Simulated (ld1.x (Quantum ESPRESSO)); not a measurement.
**Pseudopotential generation for Pu: PAW, PW91, scalar-relativistic.**

```json
{
  "Element": "Pu (Z = 94)",
  "Generator": "ld1.x (Quantum ESPRESSO) 7.5",
  "Type": "PAW",
  "Functional": "PW91",
  "Relativity": "scalar-relativistic",
  "Frozen core": "[Xe] 4f14 5d10",
  "Valence charge": "16",
  "Reference configuration": "5f5 6s2 6p6 6d1 7s2 7p0",
  "Partial waves": "6s (bound): rcut 2.05, rcutus 2.65 bohr; 7s (bound): rcut 2.05, rcutus 2.65 bohr; 6p (bound): rcut 2.25, rcutus 2.60 bohr; 7p (bound, empty): rcut 2.25, rcutus 2.60 bohr; 6d (bound): rcut 3.00, rcutus 3.90 bohr; 6d channel at 0.45 Ry: rcut 3.00, rcutus 3.90 bohr; 5f (bound): rcut 1.65, rcutus 1.80 bohr; 5f channel at 0.45 Ry: rcut 1.65, rcutus 1.80 bohr",
  "Local potential": "all-electron potential smoothed inside 2.90 bohr (lloc = -2)",
  "Core correction": "Bessel-smoothed model core, default radius (core density twice the valence density)",
  "Augmentation charge": "BG, radius 1.65 bohr"
}
```

All-electron outer shells of the reference configuration (PW91, scalar-relativistic, ld1.x):

```tsv
shell	level (eV)	outermost node (bohr)	outermost maximum (bohr)
5p	-227.48	0.39	0.67
5d	-110.24	0.41	0.76
6s	-52.06	0.75	1.29
6p	-24.72	0.85	1.54
5f	-5.19	0.42	0.98
7s	-4.42	1.67	3.34
6d	-2.23	1.02	2.33
7p	-1.17	2.13	4.86
```

Estimate the cutoffs (Ry, on a coarse ladder) from which the occupation-weighted sum of valence levels, in a spherical-Bessel basis at the reference potential, stays within 10 and 1 mRy of its value at 400 Ry.

45 Ry and 70 Ry.

Does the potential have ghost states?

No extra level below or beside the all-electron valence levels (s, p, d, f tested).

Is the overlap operator S = 1 + Σ q|β⟩⟨β| positive definite (Bessel basis up to 400 Ry)?

Yes: its lowest eigenvalue is 0.08 (s channel).

Which valence shell sets the plane-wave cutoff?

5f: its level needs 55 Ry to come within 1 mRy, against 15 Ry for 7s.

Test run stopped at test 1 of 7 (negative rho).

The calculation behind this took 4.3 s (wall time) on one thread (processor not recorded).
